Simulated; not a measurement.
Th LXXIII, 18 electrons, occupied as [Ar].

All-electron calculation, scalar-relativistic Kohn-Sham, PBE, spin-polarised, spherical densities, finite nucleus; Fermi nuclear charge, rms radius 5.7848 fm. Program: a radial shooting solver on a logarithmic mesh with Libxc functionals.

Energy parts (hartree):
part                       energy
total                 -20214.6271
kinetic                24421.5924
electron-nucleus      -46304.9187
Hartree                 1897.5821
exchange-correlation    -228.8829

Orbitals (lengths in bohr, moments of r in powers of bohr; r(max) is where P^2 peaks):
| orbital | occ. | eigenvalue (hartree) | <r^4> | <1/r> | r(max) |
|---|---|---|---|---|---|
| 1s | 2 | -4264.428 | 2.200e-07 | 117.9 | 0.008453 |
| 2s | 2 | -968.5739 | 0.00002928 | 28.01 | 0.04979 |
| 2p | 6 | -847.6004 | 0.00002567 | 23.67 | 0.04223 |
| 3s | 2 | -380.2243 | 0.0008328 | 11.02 | 0.1362 |
| 3p | 6 | -345.4228 | 0.0009076 | 9.793 | 0.1368 |

The highest occupied level is 3p at -9399.4 eV. Summed over all electrons, <r^2> = 0.2245 bohr^2, which gives a Langevin (diamagnetic) susceptibility term of -0.178 x 10^-6 cm^3/mol. For comparison, the ionisation energy in NIST's Atomic Spectra Database is 9220 eV (theoretical). In exact Kohn-Sham theory the highest level is minus the ionisation energy, but local and semilocal functionals leave it too shallow, through self-interaction and a potential that decays too fast; potentials with the right tail come closer. The electron density at the nucleus is 5.705e+06 e/bohr^3 (large components only).

Beside tabulated values, note that scalar-relativistic runs lack spin-orbit coupling.

The run behind this took 0.12 s on one thread (processor not recorded).
